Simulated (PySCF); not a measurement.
Input for PySCF:
```python
from pyscf import gto, scf, dft

mol = gto.M(
    atom='''
Se   -0.000000   -0.000000   -0.039285
H     0.000000    0.000000    2.985665
''',
    basis='pcseg-1',
    charge=-1,
    spin=0,
    verbose=4,
)

mf = dft.RKS(mol)
mf.xc = 'pbe0'
mf.kernel()
mo_i, mo_e, stable_i, stable_e = mf.stability(internal=True, external=True, return_status=True, nroots=6, tol=1e-6)
print('internally stable:', stable_i, ' externally stable:', stable_e)
if not stable_e:
    umf = mf.to_uhf() if not hasattr(mf, 'xc') else mf.to_uks()
    umf.scf_summary = {}
    umf.kernel(umf.make_rdm1(mo_e, umf.mo_occ))
```

This is HSe⁻ with its bond stretched to 2.2 times the starting length. All answers are for the restricted (RKS) singlet, which the stability check finds unstable towards a spin-broken unrestricted solution.

Q: What is the computed Mulliken (on the basis functions themselves) charges in atom order (PBE0/pcseg-1 (PySCF))?

A: Se1 -0.63, H2 -0.37

Q: What HOMO energy does PBE0/pcseg-1 give?

A: -0.29 eV

Q: Give the total energy at the level PBE0/pcseg-1.

A: -2401.4836 Eh for the restricted solution. The unrestricted one that the input then follows lies lower, at -2401.4976 Eh, with ⟨S²⟩ = 0.71.

Q: What number of basis functions does PBE0/pcseg-1 give?

A: 32

Q: What HOMO-LUMO gap does PBE0/pcseg-1 give?

A: 1.84 eV

Q: Estimate the nuclear repulsion energy that PBE0/pcseg-1 returns for this input.

A: 5.9479 Eh
